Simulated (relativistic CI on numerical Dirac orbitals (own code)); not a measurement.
## One change at a time: Lv¹¹⁵⁺

Base calculation: Dirac-Coulomb-Breit CI, orbitals from a KLI potential per configuration, model QED.

Configuration list: 1s, 2s, 2p, 3s, 3p, 3d, 4s, 4p, 4d, 4f, 5s, 5p, 5d, 5f, 5g, 6s, 6p, 6d. Levels of other configurations are missing.

Variants: (1) QED terms removed; (2) non-relativistic limit. Shifts of the energy above 1s 2S_1/2, in eV, for the lowest level and the first level of each name with at least 55 % of one term (blank where a level changes its place among those of its configuration and J or its character, or is not in the variant):

```
     Level    Base  Δ(1)    Δ(2)
 1s 2S_1/2       0     0       0
2p 2P°_1/2  172130  +529  -34864
 2s 2S_1/2  172716  +453  -35445
2p 2P°_3/2  187618  +547  -50353
3p 2P°_1/2  209323  +570  -46630
 3s 2S_1/2  209491  +546  -46796
 3d 2D_3/2  213922  +581  -51229
3p 2P°_3/2  213931  +572  -51238
 3d 2D_5/2  214848  +580  -52155
4p 2P°_1/2  221570  +577  -49978
 4s 2S_1/2  221637  +568  -50044
 4d 2D_3/2  223459  +581  -51867
4p 2P°_3/2  223463  +578  -51870
4f 2F°_5/2  223855  +582  -52262
 4d 2D_5/2  223856  +581  -52264
4f 2F°_7/2  224037  +582  -52444
5p 2P°_1/2  226939  +580  -51227
 5s 2S_1/2  226972  +575  -51260
 5d 2D_3/2  227883  +582  -52171
5p 2P°_3/2  227884  +580  -52173
5f 2F°_5/2  228086  +582  -52374
 5d 2D_5/2  228086  +581  -52374
```

Timing: 3 timed runs behind this took 0.25 to 2.3 s of wall time each, on one thread (processor not recorded).
